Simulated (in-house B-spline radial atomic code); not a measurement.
RPA and G0W0 on LDA VWN5: Am II (Am+)

Configuration [Rn] 5f7 7s1, highest spin, mean-field start LDA VWN5. Computed with a B-spline radial code for spherical atoms: all electrons, scalar-relativistic (spin-free one-electron X2C), finite nucleus, each spin shell either full or empty, empty states to l = 9 with an (l + 1/2)⁻⁴ tail; G0W0 by contour deformation at full frequency.

Without the two-electron picture change, the correlation of inner shells comes somewhat too large for so heavy an element.

RPA overbinds a lone outer s electron by self-correlation, and G0W0 tends to as well.

Command:
```bash
python run_gw.py task.json out
```
Settings (radii: box in bohr, nucleus in fm):
```
Z                        95
electrons                94
configuration            [Rn] 5f7 7s1
hamiltonian              x2c
method                   lda,vwn
lmax                     9
rms_radius               5.9048
spin_polarised           True
box_radius               23.78
intervals                69
ion_configuration        [Rn] 5f7
```

Time taken, with all properties: 35 s on 1 thread of Arm Neoverse V2 (shared host).

Energies (hartree):

```csv
term,value
mean-field total,-30383.34852
Hartree-Fock functional on these orbitals,-30391.52230
direct second order,-10.245
second-order exchange,2.5509
SOSEX correction,2.3492
```

Task: What is the RPA correlation energy, and what remains with SOSEX?

Result: RPA gives -8.8038 hartree (-2.55 eV per electron); RPA + SOSEX gives -6.4546, and the second-order doubles -7.6944 hartree (no singles). RPA lacks exchange-type terms and so overcorrelates at short range.

Quasi-particle levels (eV):

| level | occupied | mean field | Σx - vxc | Σc | QP weight | G0W0 |
| --- | --- | --- | --- | --- | --- | --- |
| 7s up | yes | -9.684 | -1.38 | ? | ? | ? |
| 7s down | no | -8.445 | 4.39 | -2.25 | 0.809 | -6.310 |

G0W0 = mean field + (Σx - vxc) + Σc, with Σc (partial-wave tail included) taken at the quasi-particle energy. Only the outer levels were computed. Levels of low weight are left out.

Task: Where does G0W0 put 7s up?

Result: At -12.405 eV, with Σc = -1.35 eV and a quasi-particle weight of 0.866. The tabulated removal energy is 11.7 ± 0.4 eV (NIST, semi-empirical); the calculation leaves out spin-orbit coupling, Breit and QED terms, and what these don't explain is the method's own error.

Task: What does it cost to remove one electron (to [Rn] 5f7) by differences of total energies, each species on its own start (correlation terms add to the Hartree-Fock functional)?

Result: LDA VWN5 12.423 eV, Hartree-Fock functional 10.709 eV, + RPA 12.374 eV, + RPA + SOSEX 11.677 eV, + second order 13.347 eV. Tabulated: 11.7 ± 0.4 eV (NIST, semi-empirical); the calculation leaves out spin-orbit coupling, Breit and QED terms, and what these don't explain is the method's own error.
